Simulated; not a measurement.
`CO[SiH](C)O[Si](O)(O)O` + `CCO` → `CCO[Si](O)(O)O` + `CO[SiH](C)O`  (ligand exchange at the Si–O bond)

Isolated molecules relaxed with PBE0-D4/def2-TZVP; ΔE leaves out vibrations. CBS: MP2 limit from def2 TZ/QZ plus the TZ coupled-cluster correction, frozen cores. Functionals use def2-TZVPP. B3LYP here is the variant with VWN-RPA as its local correlation; programs differ in this. One conformer a species, not always the lowest.

```tsv
level	ΔE (kcal/mol)	difference from CCSD(T)/CBS
r2SCAN-D4	4.3	-0.3
B3LYP-D4	4.8	0.2
ωB97M-V	4.2	-0.4
PBE	3.7	-0.9
r2SCAN	4.1	-0.5
B3LYP	4.3	-0.3
CCSD/def2-TZVPP	4.7	0.1
CCSD(T)/def2-TZVPP	4.5	-0.1
HF/CBS(def2)	5.9	1.3
MP2/CBS(def2)	4.2	-0.4
CCSD(T)/CBS	4.6	0
```

Largest T1 diagnostic among the species: 0.011.

In def2-TZVPP, CCSD(T) changes the Hartree–Fock value by −1.2 kcal/mol (the triples alone add −0.2 kcal/mol) and MP2 changes it by −1.5 kcal/mol.

CCSD(T)/CBS has its own doubt, a few kJ/mol and more with outer-core shells, so smaller differences from it don't rank the levels.

Wall time of a run on species here: PBE0-D4/def2-TZVP vibrational analysis, 63 s. It ran on 2 threads (processor not recorded). Development build of the program.
